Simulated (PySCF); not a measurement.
Substituent chemical shifts

Parent skeleton `[CH2:1]=[C:2]1[CH:3]=[CH:4][CH:5]=[CH:6]1`; one hydrogen on atom 1 is replaced by X. Hydrogens on one atom are averaged.

PySCF 2.14.0 with density-fitted response routines calculation with GFN2-xTB geometry and σ from GIAO-PBE0/pcSseg-1; non-relativistic, one conformer, isolated molecule, equivalent nuclei averaged.

δ = σ(ref) − σ, references computed at the same level: 13C (σref 186.93), 1H (σref 31.72) vs TMS.

Parent (X = H): C1 133.2, C2 160.0, C3 130.6, C4 140.9, C5 140.9, C6 130.6, H(C1) 6.20, H(C3) 6.34, H(C4) 6.71 ppm. Effects are Δδ = δ(X) − δ(H), positive for deshielding.

**Question.** Give Δδ (ppm) for X = CH2Cl, Cl, SCH3, CHCl2, OSiH3, SO3-, tBu, C2H5, N(SiH3)2.

**Answer.** 
```
       X                      SMILES     C1     C2    C3     C4    C5     C6  H(C1)  H(C3)  H(C4)
   CH2Cl              ClCC=C1C=CC=C1  +11.7   -6.5  +2.0   -0.5  +1.3   -7.5  +0.35  -0.04  +0.01
      Cl               ClC=C1C=CC=C1  +10.8   -5.2  -5.1   +0.5  -1.4   -1.8  +0.72  +0.48  +0.04
    SCH3               CSC=C1C=CC=C1  +21.3  -13.0  -3.0   -5.7  -2.0   -8.2  +0.56  -0.28  -0.23
   CHCl2          ClC(Cl)C=C1C=CC=C1  +10.9  -11.0  -7.8   +2.4  +1.3   +2.8  +0.27  +0.08  +0.08
   OSiH3          [SiH3]OC=C1C=CC=C1  +25.3  -25.3  -0.6   -7.2  -3.5  -12.0  +1.01  +0.07  -0.11
    SO3-    O=S(=O)([O-])C=C1C=CC=C1  +42.1  -11.5  +8.8  -12.9  -7.1   -4.4  +1.46  +2.14  -0.75
     tBu         CC(C)(C)C=C1C=CC=C1  +33.4   -8.0  +3.4   -5.7  +0.4   -6.9  +0.69  -0.17  -0.21
    C2H5               CCC=C1C=CC=C1  +23.1   -8.8  +1.1   -3.4  -1.1   -7.2  +0.44  -0.09  -0.08
N(SiH3)2  [SiH3]N([SiH3])C=C1C=CC=C1  +22.0  -27.9  +1.5  -11.3  -5.1  -11.9  +0.76  -0.02  -0.14
```

**Question.** Which position responds most, and to which substituents?

**Answer.** C1: from +10.8 ppm with Cl to +42.1 ppm with SO3-.

Run times: 10 timed runs behind this (PBE0/pcSseg-1 NMR shielding; inputs of 12 to 24 atoms) took 9.9 to 75 s of wall time each (median 38 s), on one thread of Arm Neoverse N1 or Arm Neoverse V2 (where recorded). Some hosts were shared, so the times are rough.
